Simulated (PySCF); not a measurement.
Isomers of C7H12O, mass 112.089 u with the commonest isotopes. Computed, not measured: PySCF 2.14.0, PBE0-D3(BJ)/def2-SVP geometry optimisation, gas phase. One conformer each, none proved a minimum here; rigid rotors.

Question: Order these by radius of gyration √(Σ m r²/M), smallest first.
A. `[CH3:1][O:2][C@@H:3]1[CH2:4][C@@H:5]2[CH2:6][CH2:7][C@H:8]12` with C1–O2–C3–C4 176°
B. `[CH2:1]=[C:2]([CH3:3])/[C:4]([CH3:5])=[CH:6]/[O:7][CH3:8]` with C1–C2–C4–C5 -1°, C4–C6–O7–C8 179°
C. `[CH2:1]=[C:2]1[CH2:3][CH2:4][C@@:5]1([CH3:6])[O:7][CH3:8]` with C4–C5–O7–C8 162°, C1–C2–C3–C4 -155°, C2–C3–C4–C5 -16°, C3–C4–C5–C6 137°, C1–C2–C5–C4 155°

Answer: C (1.843 Å), A (1.884 Å), B (2.232 Å).

Question: Order these by rotational constant B, smallest first.
A. `[CH2:1]=[C:2]1[CH2:3][CH2:4][C@@:5]1([CH3:6])[O:7][CH3:8]` with C4–C5–O7–C8 162°, C1–C2–C3–C4 -155°, C2–C3–C4–C5 -16°, C3–C4–C5–C6 137°, C1–C2–C5–C4 155°
B. `[CH3:1][O:2][C@@H:3]1[CH2:4][C@@H:5]2[CH2:6][CH2:7][C@H:8]12` with C1–O2–C3–C4 176°
C. `[CH2:1]=[C:2]([CH3:3])/[C:4]([CH3:5])=[CH:6]/[O:7][CH3:8]` with C1–C2–C4–C5 -1°, C4–C6–O7–C8 179°

Answer: C (1182 MHz), B (1653 MHz), A (1902 MHz).

Question: Order these by out-of-plane moment Σ m c² = (Ia + Ib − Ic)/2, smallest first.
A. `[CH3:1][O:2][C@@H:3]1[CH2:4][C@@H:5]2[CH2:6][CH2:7][C@H:8]12` with C1–O2–C3–C4 176°
B. `[CH2:1]=[C:2]1[CH2:3][CH2:4][C@@:5]1([CH3:6])[O:7][CH3:8]` with C4–C5–O7–C8 162°, C1–C2–C3–C4 -155°, C2–C3–C4–C5 -16°, C3–C4–C5–C6 137°, C1–C2–C5–C4 155°
C. `[CH2:1]=[C:2]([CH3:3])/[C:4]([CH3:5])=[CH:6]/[O:7][CH3:8]` with C1–C2–C4–C5 -1°, C4–C6–O7–C8 179°

Answer: C (4.80 u·Å²), A (34.57 u·Å²), B (83.27 u·Å²).

| SMILES | point group | Ia (u·Å²) | Ib (u·Å²) | Ic (u·Å²) | κ | μa (D) | μb (D) | μc (D) |
| --- | --- | --- | --- | --- | --- | --- | --- | --- |
| C=C1CC[C@@]1(C)OC | C1 | 198.29 | 265.73 | 297.48 | -0.52 | 0.16 | 0.61 | 0.61 |
| CO[C@@H]1C[C@@H]2CC[C@@H]21 | C1 | 126.57 | 305.80 | 363.22 | -0.80 | 0.06 | 0.37 | 1.11 |
| C=C(C)/C(C)=C/OC | – | 135.82 | 427.57 | 553.79 | -0.81 | 1.63 | 1.46 | 0.02 |

Cost: 3 timed runs behind this (PBE0-D3(BJ)/def2-SVP geometry optimisation; inputs of 20 atoms) took 70 s to 4.7 min of wall time each, on one thread of Arm Neoverse V1 (where recorded). Some hosts were shared with other jobs.
